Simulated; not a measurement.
Reaction (cleavage of the Si–Si bond): `N#C[SiH](Cl)[SiH2]F` + `CN[SiH](O)O` → `CN([SiH2]F)[SiH](O)O` + `N#C[SiH2]Cl`

Gas-phase electronic energies from the program, PBE0-D4/def2-TZVP geometries. CCSD(T)/CBS is the MP2 limit (def2-TZVPP, def2-QZVPP) plus CCSD(T) − MP2 in def2-TZVPP, frozen cores. Functionals use def2-TZVPP. B3LYP here is the variant with VWN-RPA as its local correlation; programs differ in this. One conformer a species, not always the lowest.

Question: Is it downhill or uphill in electronic energy at CCSD(T)/CBS, and by how much? (An estimate is asked.)

Answer: the program gave: Downhill: ΔE = -0.91 eV.

Question: What do these levels give: PBE, PBE0, B3LYP, HF/def2-QZVPP, SCS-MP2/def2-QZVPP, CCSD/CBS(def2)? (Best estimate.)

Answer: the program gave: PBE -0.65, PBE0 -0.72, B3LYP -0.79, HF/def2-QZVPP -0.93, SCS-MP2/def2-QZVPP -0.98, CCSD/CBS(def2) -0.90 eV.

Largest T1 diagnostic among the species: 0.012.

The D4 term adds −0.06 eV with B3LYP and −0.03 eV with PBE0; it sums over pairs of atoms, weighted by their polarisabilities, and B3LYP, whose exchange is more repulsive, gets the larger term. From PBE to PBE0 (25 % exact exchange), in def2-TZVPP and without D4, ΔE moves by −0.07 eV.

Wall-clock times of runs on species here: CCSD(T)/def2-TZVPP single point (4 runs), 17 s to 4.1 min each. They ran on 2 to 4 threads of AMD EPYC 7R13 or Arm Neoverse V1 (where recorded), plus one NVIDIA H100 GPU for one of the runs. Some shared hosts and GPUs; development build.
